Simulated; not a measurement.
Mulliken charges of `CB(F)I` from r2SCAN/def2-TZVPP (PBE0-D4/def2-TZVP geometry).

```csv
atom,x (Å),y (Å),z (Å),charge (e)
C1,0.080,0.755,0.006,-0.242
B2,0.153,-0.794,0.051,0.265
F3,1.224,-1.438,0.462,-0.220
I4,-1.511,-2.016,-0.547,-0.062
H5,-0.218,1.099,-0.988,0.090
H6,-0.697,1.108,0.691,0.089
H7,1.030,1.219,0.280,0.081
```

By hand: the dipole of these point charges (1 e Å = 4.8032 D).

Σ q r = (-0.153, 0.344, -0.060) e Å, of length 0.381 e Å = 1.83 D.

How does the dipole of the full density compare? (Estimate.)

The calculation gave: (0.037, 0.357, 0.012) e Å, 1.72 D; the point charges give 1.06 times that, at 32° from its direction.

Point charges leave out the atoms' own dipoles, such as those of lone pairs, and Mulliken's split depends on the basis, so the two needn't agree.

Wall-clock times of runs on this molecule (7 atoms): PBE0-D4/def2-TZVPP single point, 2.8 s; PBE0-D4/def2-TZVP relaxation, 2.2 min; PBE0-D4/def2-TZVP vibrational analysis, 2.4 min. They ran on 2 threads (processor not recorded). The program was a development build.
